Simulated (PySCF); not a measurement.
PySCF job for 4-ethenyl-2,3-dihydroazete (C₅H₇N), SMILES C=CC1=NCC1, PBE/def2-TZVP. Geometry optimised at PBE-D3(BJ)/def2-SVP. Other conformers were not sampled.

```python
import numpy as np
from pyscf import gto, scf, dft, lo
from pyscf.data import radii
from pyscf.prop.polarizability import rks as pol

mol = gto.M(
    atom='''
    C    -0.33178996   -2.42701803    0.00000000
    C     0.56046002   -1.41391630   -0.00000000
    C     0.16912413   -0.00373086   -0.00000000
    N    -1.03854514    0.50534060    0.00000000
    C    -0.46766931    1.88082296   -0.00000000
    C     0.96759548    1.27988169   -0.00000000
    H    -1.41215470   -2.20899849   -0.00000001
    H    -0.01202616   -3.47987605    0.00000000
    H     1.64427491   -1.61976298   -0.00000000
    H    -0.75362237    2.46577210    0.90045311
    H    -0.75362238    2.46577210   -0.90045311
    H     1.58532223    1.47173618   -0.90238636
    H     1.58532223    1.47173618    0.90238637
    ''',
    basis='def2-TZVP',
    charge=0,
    spin=0,
    symmetry=True,
    max_memory=1600,
    verbose=4,
)
mf = dft.RKS(mol, xc='pbe').density_fit(auxbasis='def2-universal-jkfit')
mf.grids.level = 3
mf.conv_tol = 1e-10
mf.max_cycle = 100
mf.kernel()
mf.analyze()

# [left out here: the lines that compute and print the populations, bond orders and multipoles]
```

Output:

```
[...]
MO #201 (A' #132), energy= 4.26339399344658 occ= 0
MO #202 (A" #70), energy= 4.26862117047474 occ= 0
MO #203 (A' #133), energy= 4.37104110222027 occ= 0
MO #204 (A' #134), energy= 4.41070269998879 occ= 0
MO #205 (A' #135), energy= 4.495274031551 occ= 0
MO #206 (A' #136), energy= 4.59122523554963 occ= 0
MO #207 (A" #71), energy= 4.61287995377178 occ= 0
MO #208 (A" #72), energy= 4.61573317239724 occ= 0
MO #209 (A' #137), energy= 4.66820448880514 occ= 0
MO #210 (A' #138), energy= 4.74277198571652 occ= 0
MO #211 (A" #73), energy= 4.77938185150672 occ= 0
MO #212 (A' #139), energy= 4.84157751238925 occ= 0
MO #213 (A' #140), energy= 4.89248615666419 occ= 0
MO #214 (A' #141), energy= 4.95189982940272 occ= 0
MO #215 (A" #74), energy= 5.00530122883179 occ= 0
MO #216 (A' #142), energy= 5.03462358074779 occ= 0
MO #217 (A" #75), energy= 5.20041798252415 occ= 0
MO #218 (A' #143), energy= 5.22768394049635 occ= 0
MO #219 (A' #144), energy= 5.27514435725925 occ= 0
MO #220 (A' #145), energy= 5.48426603539494 occ= 0
MO #221 (A' #146), energy= 5.50797734128647 occ= 0
MO #222 (A' #147), energy= 5.76885632398142 occ= 0
MO #223 (A' #148), energy= 21.867475065166 occ= 0
MO #224 (A' #149), energy= 22.0482328812575 occ= 0
MO #225 (A' #150), energy= 22.1387285425484 occ= 0
MO #226 (A' #151), energy= 22.3482090756566 occ= 0
MO #227 (A' #152), energy= 22.8869183080337 occ= 0
MO #228 (A' #153), energy= 31.8860843926932 occ= 0
 ** Mulliken pop on meta-lowdin orthogonal AOs  **
 ** Mulliken pop  **
pop of  0 C 1s            1.99985
pop of  0 C 2s            1.04144
pop of  0 C 3s            0.00374
pop of  0 C 4s            0.00072
pop of  0 C 5s            0.00007
pop of  0 C 2px           1.10954
pop of  0 C 2py           1.09225
pop of  0 C 2pz           0.94657
pop of  0 C 3px           0.00446
pop of  0 C 3py           0.00548
pop of  0 C 3pz           0.00218
pop of  0 C 4px           0.00060
pop of  0 C 4py           0.00107
pop of  0 C 4pz           0.00041
pop of  0 C 3dxy          0.00199
pop of  0 C 3dyz          0.00023
pop of  0 C 3dz^2         0.00194
pop of  0 C 3dxz          0.00028
pop of  0 C 3dx2-y2       0.00081
pop of  0 C 4dxy          0.00014
pop of  0 C 4dyz          0.00009
pop of  0 C 4dz^2         0.00004
pop of  0 C 4dxz          0.00003
pop of  0 C 4dx2-y2       0.00057
pop of  0 C 4f-3          0.00042
pop of  0 C 4f-2          0.00000
pop of  0 C 4f-1          0.00044
pop of  0 C 4f+0          0.00017
pop of  0 C 4f+1          0.00043
pop of  0 C 4f+2          0.00001
pop of  0 C 4f+3          0.00076
pop of  1 C 1s            1.99985
pop of  1 C 2s            0.99207
pop of  1 C 3s            0.00398
pop of  1 C 4s            0.00073
pop of  1 C 5s            0.00010
pop of  1 C 2px           1.09174
pop of  1 C 2py           1.02127
pop of  1 C 2pz           1.00424
pop of  1 C 3px           0.00451
pop of  1 C 3py           0.00499
pop of  1 C 3pz           0.00158
pop of  1 C 4px           0.00088
pop of  1 C 4py           0.00118
pop of  1 C 4pz           0.00019
pop of  1 C 3dxy          0.00141
pop of  1 C 3dyz          0.00041
pop of  1 C 3dz^2         0.00185
pop of  1 C 3dxz          0.00022
pop of  1 C 3dx2-y2       0.00092
pop of  1 C 4dxy          0.00032
pop of  1 C 4dyz          0.00006
pop of  1 C 4dz^2         0.00008
pop of  1 C 4dxz          0.00010
pop of  1 C 4dx2-y2       0.00059
pop of  1 C 4f-3          0.00048
pop of  1 C 4f-2          0.00001
pop of  1 C 4f-1          0.00041
pop of  1 C 4f+0          0.00028
pop of  1 C 4f+1          0.00051
pop of  1 C 4f+2          0.00004
pop of  1 C 4f+3          0.00081
pop of  2 C 1s            1.99985
pop of  2 C 2s            0.97377
pop of  2 C 3s            0.00635
pop of  2 C 4s            0.00052
pop of  2 C 5s            0.00011
pop of  2 C 2px           0.94149
pop of  2 C 2py           0.97837
pop of  2 C 2pz           0.93484
pop of  2 C 3px           0.00862
pop of  2 C 3py           0.00349
pop of  2 C 3pz           0.00240
pop of  2 C 4px           0.00118
pop of  2 C 4py           0.00064
pop of  2 C 4pz           0.00014
pop of  2 C 3dxy          0.00186
pop of  2 C 3dyz          0.00120
pop of  2 C 3dz^2         0.00192
pop of  2 C 3dxz          0.00178
pop of  2 C 3dx2-y2       0.00220
pop of  2 C 4dxy          0.00056
pop of  2 C 4dyz          0.00010
pop of  2 C 4dz^2         0.00021
pop of  2 C 4dxz          0.00002
pop of  2 C 4dx2-y2       0.00067
pop of  2 C 4f-3          0.00044
pop of  2 C 4f-2          0.00013
pop of  2 C 4f-1          0.00094
pop of  2 C 4f+0          0.00045
pop of  2 C 4f+1          0.00045
pop of  2 C 4f+2          0.00006
pop of  2 C 4f+3          0.00043
pop of  3 N 1s            1.99989
pop of  3 N 2s            1.51660
pop of  3 N 3s            0.01157
pop of  3 N 4s            0.00062
pop of  3 N 5s            0.00003
pop of  3 N 2px           1.47846
pop of  3 N 2py           1.13447
pop of  3 N 2pz           1.11009
pop of  3 N 3px           0.00692
pop of  3 N 3py           0.00454
pop of  3 N 3pz           0.00322
pop of  3 N 4px           0.00086
pop of  3 N 4py           0.00039
pop of  3 N 4pz           0.00021
pop of  3 N 3dxy          0.00289
pop of  3 N 3dyz          0.00020
pop of  3 N 3dz^2         0.00348
pop of  3 N 3dxz          0.00311
pop of  3 N 3dx2-y2       0.00271
pop of  3 N 4dxy          0.00006
pop of  3 N 4dyz          0.00006
pop of  3 N 4dz^2         0.00040
pop of  3 N 4dxz          0.00005
pop of  3 N 4dx2-y2       0.00013
pop of  3 N 4f-3          0.00026
pop of  3 N 4f-2          0.00001
pop of  3 N 4f-1          0.00008
pop of  3 N 4f+0          0.00008
pop of  3 N 4f+1          0.00029
pop of  3 N 4f+2          0.00002
pop of  3 N 4f+3          0.00004
pop of  4 C 1s            1.99986
pop of  4 C 2s            1.03184
pop of  4 C 3s            0.00424
pop of  4 C 4s            0.00114
pop of  4 C 5s            0.00008
pop of  4 C 2px           0.96688
pop of  4 C 2py           0.94236
pop of  4 C 2pz           1.13325
pop of  4 C 3px           0.00338
pop of  4 C 3py           0.00512
pop of  4 C 3pz           0.00262
pop of  4 C 4px           0.00026
pop of  4 C 4py           0.00063
pop of  4 C 4pz           0.00042
pop of  4 C 3dxy          0.00195
pop of  4 C 3dyz          0.00247
pop of  4 C 3dz^2         0.00192
pop of  4 C 3dxz          0.00051
pop of  4 C 3dx2-y2       0.00180
pop of  4 C 4dxy          0.00030
pop of  4 C 4dyz          0.00022
pop of  4 C 4dz^2         0.00030
pop of  4 C 4dxz          0.00019
pop of  4 C 4dx2-y2       0.00008
pop of  4 C 4f-3          0.00010
pop of  4 C 4f-2          0.00012
pop of  4 C 4f-1          0.00108
pop of  4 C 4f+0          0.00002
pop of  4 C 4f+1          0.00021
pop of  4 C 4f+2          0.00021
pop of  4 C 4f+3          0.00032
pop of  5 C 1s            1.99985
pop of  5 C 2s            1.03409
pop of  5 C 3s            0.00274
pop of  5 C 4s            0.00068
pop of  5 C 5s            0.00003
pop of  5 C 2px           1.04147
pop of  5 C 2py           1.03914
pop of  5 C 2pz           1.12319
pop of  5 C 3px           0.00363
pop of  5 C 3py           0.00262
pop of  5 C 3pz           0.00184
pop of  5 C 4px           0.00081
pop of  5 C 4py           0.00061
pop of  5 C 4pz           0.00028
pop of  5 C 3dxy          0.00118
pop of  5 C 3dyz          0.00061
pop of  5 C 3dz^2         0.00183
pop of  5 C 3dxz          0.00072
pop of  5 C 3dx2-y2       0.00163
pop of  5 C 4dxy          0.00024
pop of  5 C 4dyz          0.00003
pop of  5 C 4dz^2         0.00027
pop of  5 C 4dxz          0.00034
pop of  5 C 4dx2-y2       0.00021
pop of  5 C 4f-3          0.00026
pop of  5 C 4f-2          0.00014
pop of  5 C 4f-1          0.00012
pop of  5 C 4f+0          0.00001
pop of  5 C 4f+1          0.00108
pop of  5 C 4f+2          0.00020
pop of  5 C 4f+3          0.00018
pop of  6 H 1s            0.85196
pop of  6 H 2s            0.00615
pop of  6 H 3s            0.00290
pop of  6 H 2px           0.00070
pop of  6 H 2py           0.00014
pop of  6 H 2pz           0.00018
pop of  7 H 1s            0.86288
pop of  7 H 2s            0.00483
pop of  7 H 3s            0.00257
pop of  7 H 2px           0.00009
pop of  7 H 2py           0.00066
pop of  7 H 2pz           0.00025
pop of  8 H 1s            0.87078
pop of  8 H 2s            0.00470
pop of  8 H 3s            0.00254
pop of  8 H 2px           0.00064
pop of  8 H 2py           0.00012
pop of  8 H 2pz           0.00021
pop of  9 H 1s            0.87611
pop of  9 H 2s            0.00447
pop of  9 H 3s            0.00247
pop of  9 H 2px           0.00023
pop of  9 H 2py           0.00023
pop of  9 H 2pz           0.00050
pop of  10 H 1s           0.87611
pop of  10 H 2s           0.00447
pop of  10 H 3s           0.00247
pop of  10 H 2px          0.00023
pop of  10 H 2py          0.00023
pop of  10 H 2pz          0.00050
pop of  11 H 1s           0.87094
pop of  11 H 2s           0.00393
pop of  11 H 3s           0.00241
pop of  11 H 2px          0.00030
pop of  11 H 2py          0.00017
pop of  11 H 2pz          0.00043
pop of  12 H 1s           0.87094
pop of  12 H 2s           0.00393
pop of  12 H 3s           0.00241
pop of  12 H 2px          0.00030
pop of  12 H 2py          0.00017
pop of  12 H 2pz          0.00043
 [note: PySCF takes these on meta-Lowdin orbitals]
 ** Mulliken atomic charges  **
charge of    0C =     -0.21675
charge of    1C =     -0.13581
charge of    2C =      0.13480
charge of    3N =     -0.28170
charge of    4C =     -0.10387
charge of    5C =     -0.26001
charge of    6H =      0.13797
charge of    7H =      0.12871
charge of    8H =      0.12101
charge of    9H =      0.11599
charge of   10H =      0.11599
charge of   11H =      0.12183
charge of   12H =      0.12183
Dipole moment(X, Y, Z, Debye):  2.02833,  0.15702,  0.00000
Mulliken charges [-0.2208 -0.1367  0.0528 -0.1805 -0.0771 -0.2335  0.1407  0.1262  0.1101
  0.0979  0.0979  0.1115  0.1115] spin [0. 0. 0. 0. 0. 0. 0. 0. 0. 0. 0. 0. 0.]
lowdin charges [-0.1552 -0.1812 -0.2493  0.1227 -0.2645 -0.2181  0.1364  0.1273  0.1485
  0.1272  0.1272  0.1395  0.1395] spin [0. 0. 0. 0. 0. 0. 0. 0. 0. 0. 0. 0. 0.]
meta_lowdin charges [-0.2168 -0.1358  0.1348 -0.2817 -0.1039 -0.26    0.138   0.1287  0.121
  0.116   0.116   0.1218  0.1218] spin [0. 0. 0. 0. 0. 0. 0. 0. 0. 0. 0. 0. 0.]
IAO charges [-0.2701 -0.1688  0.1518 -0.3153 -0.1454 -0.3182  0.1678  0.1573  0.1507
  0.1448  0.1448  0.1503  0.1503] spin [0. 0. 0. 0. 0. 0. 0. 0. 0. 0. 0. 0. 0.]
bond order C1-C2: Mayer 1.892, Wiberg (Lowdin) 2.092
bond order C1-C3: Mayer 0.008, Wiberg (Lowdin) 0.254
bond order C2-C3: Mayer 1.043, Wiberg (Lowdin) 1.278
bond order C1-N4: Mayer 0.120, Wiberg (Lowdin) 0.100
bond order C2-N4: Mayer -0.046, Wiberg (Lowdin) 0.173
bond order C3-N4: Mayer 1.870, Wiberg (Lowdin) 2.004
bond order C3-C5: Mayer 0.018, Wiberg (Lowdin) 0.467
bond order N4-C5: Mayer 1.046, Wiberg (Lowdin) 1.275
bond order C2-C6: Mayer -0.006, Wiberg (Lowdin) 0.121
bond order C3-C6: Mayer 1.040, Wiberg (Lowdin) 1.163
bond order N4-C6: Mayer -0.007, Wiberg (Lowdin) 0.293
bond order C5-C6: Mayer 1.074, Wiberg (Lowdin) 1.170
bond order C1-H7: Mayer 0.933, Wiberg (Lowdin) 0.882
bond order C2-H7: Mayer 0.026, Wiberg (Lowdin) 0.112
bond order C1-H8: Mayer 0.949, Wiberg (Lowdin) 0.893
bond order C2-H8: Mayer 0.008, Wiberg (Lowdin) 0.116
bond order C1-H9: Mayer 0.004, Wiberg (Lowdin) 0.107
bond order C2-H9: Mayer 0.952, Wiberg (Lowdin) 0.823
bond order C5-H10: Mayer 0.929, Wiberg (Lowdin) 0.880
bond order C5-H11: Mayer 0.929, Wiberg (Lowdin) 0.880
bond order C6-H12: Mayer 0.919, Wiberg (Lowdin) 0.861
bond order C6-H13: Mayer 0.919, Wiberg (Lowdin) 0.861
dipole / D [2.0283 0.157  0.    ] traceless quadrupole (Buckingham) / D A [[-3.6374  0.4718  0.    ]
 [ 0.4718  6.4179  0.    ]
 [ 0.      0.     -2.7806]]
ESP charges [-0.2055 -0.5253  0.829  -0.607   0.2353 -0.6345  0.1372  0.1618  0.2032
  0.0415  0.0415  0.1614  0.1614]
Isotropic polarizability 69.480057868
Polarizability anisotropy 45.1214553274
```

The calculation finished and met its thresholds.
